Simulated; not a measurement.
All-electron atom: the fermium ion Fm45+ in [Kr] 4d10 4f9.

Method: Dirac Kohn-Sham, relativistic LDA (MacDonald-Vosko exchange, VWN5 correlation), spin-unpolarised, spherical densities, finite nucleus; open shells fill j = l - 1/2 first; Fermi nuclear charge, rms radius 5.89 fm (estimated from 0.836 A^(1/3) + 0.57 fm); computed with a radial shooting solver on a logarithmic mesh with Libxc functionals.

Energy parts (hartree):
total: -33554.3780
kinetic: 43231.7312
electron-nucleus: -84693.4661
Hartree: 8280.5909
exchange-correlation: -373.2340

Orbitals (lengths in bohr, moments of r in powers of bohr; r(max) is where P^2 peaks):
| orbital | occ. | eigenvalue (hartree) | r(max) | <r^2> | <r^4> |
|---|---|---|---|---|---|
| 1s1/2 | 2 | -5249.410 | 0.006970 | 0.0002074 | 1.267e-07 |
| 2s1/2 | 2 | -1068.808 | 0.04277 | 0.003006 | 0.00001638 |
| 2p1/2 | 2 | -1037.686 | 0.02970 | 0.002026 | 9.075e-06 |
| 2p3/2 | 4 | -826.3695 | 0.03968 | 0.003177 | 0.00001987 |
| 3s1/2 | 2 | -326.3799 | 0.1211 | 0.01938 | 0.0005716 |
| 3p1/2 | 2 | -311.9216 | 0.1113 | 0.01720 | 0.0004743 |
| 3p3/2 | 4 | -261.7006 | 0.1308 | 0.02307 | 0.0008304 |
| 3d3/2 | 4 | -239.1134 | 0.09970 | 0.01707 | 0.0005097 |
| 3d5/2 | 6 | -229.3599 | 0.1047 | 0.01860 | 0.0005946 |
| 4s1/2 | 2 | -131.9091 | 0.2645 | 0.08397 | 0.009970 |
| 4p1/2 | 2 | -125.1844 | 0.2589 | 0.08206 | 0.009719 |
| 4p3/2 | 4 | -110.4091 | 0.2934 | 0.1037 | 0.01531 |
| 4d3/2 | 4 | -99.87595 | 0.2779 | 0.09795 | 0.01428 |
| 4d5/2 | 6 | -97.11148 | 0.2872 | 0.1040 | 0.01600 |
| 4f5/2 | 6 | -83.62890 | 0.2341 | 0.08718 | 0.01225 |
| 4f7/2 | 3 | -82.80021 | 0.2379 | 0.08964 | 0.01288 |

The highest occupied level is 4f7/2 at -2253.1 eV. For comparison, the ionisation energy in NIST's Atomic Spectra Database is 2210 eV (theoretical). In exact Kohn-Sham theory the highest level is minus the ionisation energy, but local and semilocal functionals leave it too shallow, through self-interaction and a potential that decays too fast; potentials with the right tail come closer. The electron density at the nucleus is 1.191e+07 e/bohr^3. Summed over all electrons, <r^2> = 2.923 bohr^2, which gives a Langevin (diamagnetic) susceptibility term of -2.32 x 10^-6 cm^3/mol.

Beside tabulated values, note that spin-unpolarised runs miss the spin-polarisation part of the exchange energy of open shells.

Run time: the run behind this took 0.1 s on one thread (processor not recorded).
